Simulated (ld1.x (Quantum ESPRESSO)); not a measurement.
## zinc (Zn): PAW pseudisation with PBE, scalar-relativistic reference atom.

ld1.x (Quantum ESPRESSO) 7.5 was run on this input:

```
&input
   title='Zn', zed=30., rel=1, dft='PBE', iswitch=3,
   config='[Ar] 3d10 4s2 4p0',
   nld=3, rlderiv=3.60, eminld=-3.0, emaxld=5.0, deld=0.02
 /
 &inputp
   pseudotype=3, lpaw=.true., tm=.true., lloc=-1, rcloc=2.40,
   nlcc=.false.,
   which_augfun='BESSEL', rmatch_augfun=0.95,
   file_pseudopw='Zn.UPF', file_wfcaegen='ae.wfc', file_wfcncgen='nc.wfc', file_beta='beta', file_chi='chi', file_wfcusgen='us.wfc'
 /
6
4S  1  0   2.00   0.00  1.75  1.85  0.0
4S  1  0   0.00   0.80  1.75  1.85  0.0
4P  2  1   0.00   0.00  2.40  3.30  0.0
4P  2  1   0.00   2.90  2.40  3.30  0.0
3D  3  2  10.00   0.00  1.20  1.40  0.0
3D  3  2   0.00   0.05  1.20  1.40  0.0
 &test
   configts(1)='3d10 4s2 4p0'
 /
```

Command:

```bash
ld1.x < Zn.in > Zn.out
```

Resulting log (shortened: banner, matrices, multipoles, cross overlaps and the repeated all-electron block are left out):

```
Program LD1 v.7.5
     --------------------------- All-electron run ----------------------------

     Zn
     scalar relativistic calculation

     atomic number is 30.00
     dft =PBE   lsd =0 sic =0 latt =0  beta=0.20 tr2=1.0E-14
     Exchange-correlation= PBE
                           (   1   4   3   4   0   0   0)
     mesh =1201 r(mesh) =  99.36527 a.u. xmin = -7.00 dx = 0.01250
     1 Ry =  13.60569312 eV, c = 137.03599908

     n l     nl                  e(Ry)          e(Ha)          e(eV)
     1 0     1S 1( 2.00)      -700.1289      -350.0645     -9525.7391
     2 0     2S 1( 2.00)       -85.1358       -42.5679     -1158.3320
     2 1     2P 1( 6.00)       -73.7947       -36.8974     -1004.0284
     3 0     3S 1( 2.00)        -9.4984        -4.7492      -129.2320
     3 1     3P 1( 6.00)        -6.1299        -3.0650       -83.4022
     3 2     3D 1(10.00)        -0.7453        -0.3726       -10.1401
     4 0     4S 1( 2.00)        -0.4394        -0.2197        -5.9784
     4 1     4P 1( 0.00)        -0.0820        -0.0410        -1.1157

     final scf error:  2.0E-15 reached in  27 iterations

     Etot =   -3592.040867 Ry,   -1796.020433 Ha,  -48872.205716 eV

     Ekin =    3649.231452 Ry,    1824.615726 Ha,   49650.323265 eV
     Encl =   -8655.752198 Ry,   -4327.876099 Ha, -117767.508157 eV
     Eh   =    1557.506062 Ry,     778.753031 Ha,   21190.949512 eV
     Exc  =    -143.026182 Ry,     -71.513091 Ha,   -1945.970336 eV

     normalization and overlap integrals

     s(1S/1S) =  1.000000  <r> =   0.0503  <r2> =    0.0034  r(max) =   0.0329
     s(2S/2S) =  1.000000  <r> =   0.2262  <r2> =    0.0604  r(max) =   0.1894
     s(2P/2P) =  1.000000  <r> =   0.1983  <r2> =    0.0482  r(max) =   0.1513
     s(3S/3S) =  1.000000  <r> =   0.6810  <r2> =    0.5360  r(max) =   0.5908
     s(3P/3P) =  1.000000  <r> =   0.7133  <r2> =    0.6015  r(max) =   0.5908
     s(3D/3D) =  1.000000  <r> =   0.9115  <r2> =    1.1324  r(max) =   0.5691
     s(4S/4S) =  1.000000  <r> =   2.6547  <r2> =    8.2934  r(max) =   2.0882
     s(4P/4P) =  1.000000  <r> =   4.3426  <r2> =   23.2889  r(max) =   3.0765

     ------------------------ End of All-electron run ------------------------

     --------------------- Generating PAW atomic setup --------------------

      Generating local potential from pseudized AE potential:
      Matching radius rcloc =   2.4000

      Local pseudo, rcloc= 2.396 Estimated cut-off energy=     4.24 Ry

      Computing core charge for PAW:

       r > 0.33 : true rho core
       r < 0.33 : rho core = a sin(br)/r    a=  58.12  b=   7.23

      Integrated core pseudo-charge :  11.01
      Wfc-us  4S rcutus= 1.866  Estimated cut-off energy=    12.34 Ry
      Wfc-us  4S rcutus= 1.866  Estimated cut-off energy=    14.18 Ry
      Wfc-us  4P rcutus= 3.316  Estimated cut-off energy=     6.86 Ry
      Wfc-us  4P rcutus= 3.316  Estimated cut-off energy=     7.25 Ry
      Wfc-us  3D rcutus= 1.417  Estimated cut-off energy=    58.20 Ry
      Wfc-us  3D rcutus= 1.417  Estimated cut-off energy=    73.37 Ry

     Required augmentation: BESSEL   radius:    0.950000
     Suggested rho cutoff for augmentation: 109.99 Ry

     Estimated PAW energy = -243.755176 Ryd

     ------------------- End of pseudopotential generation -------------------

     Computing logarithmic derivative in   3.59690
     Computing logarithmic derivative in   3.59690
     Computing the partial wave expansion
     R is outside the sphere for l=    0 j= 0.00
     R is outside the sphere for l=    0 j= 0.00
     R is outside the sphere for l=    1 j= 0.00
     R is outside the sphere for l=    1 j= 0.00
     R is outside the sphere for l=    2 j= 0.00
     R is outside the sphere for l=    2 j= 0.00

     ---------------------- Testing the pseudopotential ----------------------

     Zn
     scalar relativistic calculation

     atomic number is 30.00   valence charge is 12.00
     dft = SLA  PW   PBX  PBC   lsd =0 sic =0 latt =0  beta=0.20 tr2=1.0E-14
     mesh =1201 r(mesh) =  99.36527 xmin = -7.00 dx = 0.01250

     n l     nl             e AE (Ry)        e PS (Ry)    De AE-PS (Ry)
     3 2     3D   1(10.00)       -0.74529       -0.74529        0.00000
     1 0     4S   1( 2.00)       -0.43941       -0.43941        0.00000
     2 1     4P   1( 0.00)       -0.08200       -0.08200        0.00000

     eps = 9.3E-15  iter =  4

     Etot =   -3592.040867 Ry,   -1796.020433 Ha,  -48872.205716 eV
     Etotps =  -243.755174 Ry,    -121.877587 Ha,   -3316.458090 eV

     Ekin =     226.464626 Ry,     113.232313 Ha,    3081.208200 eV
     Encl =    -450.136701 Ry,    -225.068350 Ha,   -6124.421813 eV
     Ehrt =     122.943076 Ry,      61.471538 Ha,    1672.725768 eV
     Ecxc =    -143.026175 Ry,     -71.513087 Ha,   -1945.970245 eV

     ---------------------- End of pseudopotential test ----------------------
```

Generation and configuration tests took about 1.9 s on one core of a shared server CPU.

Transferability test of the new file with ld1.x, input:

```
&input
   title='Zn', zed=30., rel=1, dft='PBE', iswitch=2,
   config='[Ar] 3d10 4s2 4p0'
 /
 &test
   file_pseudo='Zn.UPF', nconf=8,
   configts(1)='3d10 4s2 4p0',
   configts(2)='3d10 4s1 4p0',
   configts(3)='3d10 4s0 4p0',
   configts(4)='3d9 4s0 4p0',
   configts(5)='3d10 4s1.5 4p0',
   configts(6)='3d10 4s1 4p1',
   configts(7)='3d10 4s0 4p2',
   configts(8)='3d8 4s0 4p0'
 /
```

```bash
ld1.x < Zn.test.in > Zn.test.out
```

Pseudopotential blocks of its output, shortened (energy terms left out; the distinct warnings before each block abridged to one line each):

```
     ---------------------- Testing the pseudopotential ----------------------

     n l     nl             e AE (Ry)        e PS (Ry)    De AE-PS (Ry)
     3 2     3D   1(10.00)       -0.74529       -0.74529        0.00000
     1 0     4S   1( 2.00)       -0.43941       -0.43941        0.00000
     2 1     4P   1( 0.00)       -0.08200       -0.08200        0.00000

     eps = 9.3E-15  iter =  4

     Etot =   -3592.040867 Ry,   -1796.020433 Ha,  -48872.205716 eV
     Etotps =  -243.755174 Ry,    -121.877587 Ha,   -3316.458090 eV

     ---------------------- End of pseudopotential test ----------------------

          ---------------------- Testing the pseudopotential ----------------------

     n l     nl             e AE (Ry)        e PS (Ry)    De AE-PS (Ry)
     3 2     3D   1(10.00)       -1.45234       -1.45136       -0.00098
     1 0     4S   1( 1.00)       -1.02881       -1.02853       -0.00027
     2 1     4P   1( 0.00)       -0.57164       -0.57115       -0.00049

     eps = 9.9E-15  iter = 16

     Etot =   -3591.314101 Ry,   -1795.657050 Ha,  -48862.317563 eV
     Etotps =  -243.028399 Ry,    -121.514200 Ha,   -3306.569823 eV
     dEtot_ae =       0.726766 Ry
     dEtot_ps =       0.726774 Ry,   Delta E=      -0.000008 Ry

     ---------------------- End of pseudopotential test ----------------------

          ---------------------- Testing the pseudopotential ----------------------

     n l     nl             e AE (Ry)        e PS (Ry)    De AE-PS (Ry)
     3 2     3D   1(10.00)       -2.26787       -2.26840        0.00053
     1 0     4S   1( 0.00)       -1.69262       -1.69369        0.00107
     2 1     4P   1( 0.00)       -1.15083       -1.14990       -0.00092

     eps = 3.3E-16  iter =  9

     Etot =   -3589.958585 Ry,   -1794.979293 Ha,  -48843.874834 eV
     Etotps =  -241.673212 Ry,    -120.836606 Ha,   -3288.131562 eV
     dEtot_ae =       2.082281 Ry
     dEtot_ps =       2.081961 Ry,   Delta E=       0.000320 Ry

     ---------------------- End of pseudopotential test ----------------------

          Warning: n=3, l=2 expected 0 nodes, found 1
     ---------------------- Testing the pseudopotential ----------------------

     n l     nl             e AE (Ry)        e PS (Ry)    De AE-PS (Ry)
     3 2     3D   1( 9.00)       -3.72772       -3.76876        0.04105  !
     1 0     4S   1( 0.00)       -2.61361       -2.59032       -0.02329  !
     2 1     4P   1( 0.00)       -1.95828       -1.97040        0.01213  !

     eps = 2.0E-15  iter =  9

     Etot =   -3586.979404 Ry,   -1793.489702 Ha,  -48803.341013 eV
     Etotps =  -238.675826 Ry,    -119.337913 Ha,   -3247.350049 eV
     dEtot_ae =       5.061462 Ry
     dEtot_ps =       5.079347 Ry,   Delta E=      -0.017885 Ry

     ---------------------- End of pseudopotential test ----------------------

          ---------------------- Testing the pseudopotential ----------------------

     n l     nl             e AE (Ry)        e PS (Ry)    De AE-PS (Ry)
     3 2     3D   1(10.00)       -1.08333       -1.08283       -0.00051
     1 0     4S   1( 1.50)       -0.72323       -0.72319       -0.00004
     2 1     4P   1( 0.00)       -0.31180       -0.31165       -0.00015

     eps = 2.7E-15  iter = 12

     Etot =   -3591.751244 Ry,   -1795.875622 Ha,  -48868.265197 eV
     Etotps =  -243.465521 Ry,    -121.732761 Ha,   -3312.517169 eV
     dEtot_ae =       0.289623 Ry
     dEtot_ps =       0.289652 Ry,   Delta E=      -0.000030 Ry

     ---------------------- End of pseudopotential test ----------------------

          ---------------------- Testing the pseudopotential ----------------------

     n l     nl             e AE (Ry)        e PS (Ry)    De AE-PS (Ry)
     3 2     3D   1(10.00)       -0.90727       -0.90582       -0.00145
     1 0     4S   1( 1.00)       -0.54398       -0.54412        0.00013
     2 1     4P   1( 1.00)       -0.15440       -0.15439       -0.00001

     eps = 7.1E-15  iter = 10

     Etot =   -3591.667036 Ry,   -1795.833518 Ha,  -48867.119490 eV
     Etotps =  -243.381229 Ry,    -121.690615 Ha,   -3311.370320 eV
     dEtot_ae =       0.373831 Ry
     dEtot_ps =       0.373944 Ry,   Delta E=      -0.000114 Ry

     ---------------------- End of pseudopotential test ----------------------

          ---------------------- Testing the pseudopotential ----------------------

     n l     nl             e AE (Ry)        e PS (Ry)    De AE-PS (Ry)
     3 2     3D   1(10.00)       -1.04121       -1.03811       -0.00310
     1 0     4S   1( 0.00)       -0.62419       -0.62435        0.00015
     2 1     4P   1( 2.00)       -0.21038       -0.21023       -0.00015

     eps = 4.7E-15  iter = 12

     Etot =   -3591.264871 Ry,   -1795.632436 Ha,  -48861.647761 eV
     Etotps =  -242.978809 Ry,    -121.489405 Ha,   -3305.895115 eV
     dEtot_ae =       0.775995 Ry
     dEtot_ps =       0.776364 Ry,   Delta E=      -0.000369 Ry

     ---------------------- End of pseudopotential test ----------------------

          Warning: n=1, l=0 expected 0 nodes, found 1
     ---------------------- Testing the pseudopotential ----------------------

     n l     nl             e AE (Ry)        e PS (Ry)    De AE-PS (Ry)
     3 2     3D   1( 8.00)       -5.39104       -5.51485        0.12380  !
     1 0     4S   1( 0.00)       -3.64200       -3.64200        0.00000
     2 1     4P   1( 0.00)       -2.88474       -2.92357        0.03884  !

     eps = 8.2E-16  iter = 12

     Etot =   -3582.436132 Ry,   -1791.218066 Ha,  -48741.526649 eV
     Etotps =  -234.053796 Ry,    -117.026898 Ha,   -3184.464118 eV
     dEtot_ae =       9.604734 Ry
     dEtot_ps =       9.701378 Ry,   Delta E=      -0.096644 Ry

     ---------------------- End of pseudopotential test ----------------------
```
